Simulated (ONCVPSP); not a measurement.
An odd input for ONCVPSP 4.0.1 (chromium)

Command:

```bash
oncvpsp.x < Cr.dat > Cr.out
```

Input:

```
# ATOM AND REFERENCE CONFIGURATION
# atsym  z   nc   nv     iexc    psfile
  Cr 24.00    5    2        4      upf
#
#   n    l    f
    1    0    2.00
    2    0    2.00
    2    1    6.00
    3    0    2.00
    3    1    6.00
    3    2    4.00
    4    0    2.00
#
# PSEUDOPOTENTIAL AND OPTIMIZATION
# lmax
    2
#
#   l,   rc,      ep,       ncon, nbas, qcut
    0    2.50    0.00    4    7    2.90
    1    2.35    0.04    3    7    4.20
    2    1.95    0.00    4    3    7.90
#
# LOCAL POTENTIAL
# lloc, lpopt,  rc(5),   dvloc0
    4    5    1.85    0.00
#
# VANDERBILT-KLEINMAN-BYLANDER PROJECTORs
# l, nproj, debl
    0    2    0.80
    1    2    2.60
    2    3    2.80
#
# MODEL CORE CHARGE
# icmod, fcfact, rcfact
    3    5.75    1.45
#
# LOG DERIVATIVE ANALYSIS
# epsh1, epsh2, depsh
   -2.00    5.00    0.02
#
# OUTPUT GRID
# rlmax, drl
    6.00    0.01
#
# TEST CONFIGURATIONS
# ncnf
    4
# nvcnf
#   n    l    f
    2
    3    2    5.00
    4    0    1.00
#
    2
    3    2    5.00
    4    0    0.00
#
    2
    3    2    4.00
    4    0    0.00
#
    3
    3    2    5.00
    4    0    0.00
    4    1    1.00
#
```

This is an input that runs to its end, with one change: nbas of l = 2 set to 3. The unchanged file is no sound one. Note: no bound ghost flagged; GHOST(+) flagged for s at 38.8 eV, p at 110.2 eV.

Task: How does the run end?

Result: The program refuses the input: "test_data: must have ncon+2 <= nbas <= ncon+5, l= 2".

```
ONCVPSP  (Optimized Norm-Conservinng Vanderbilt PSeudopotential)
scalar-relativistic version 4.0.1

test_data: must have ncon+2 <= nbas <= ncon+5, l=   2
ERROR: test_data found   1 ERROR; stopping
```
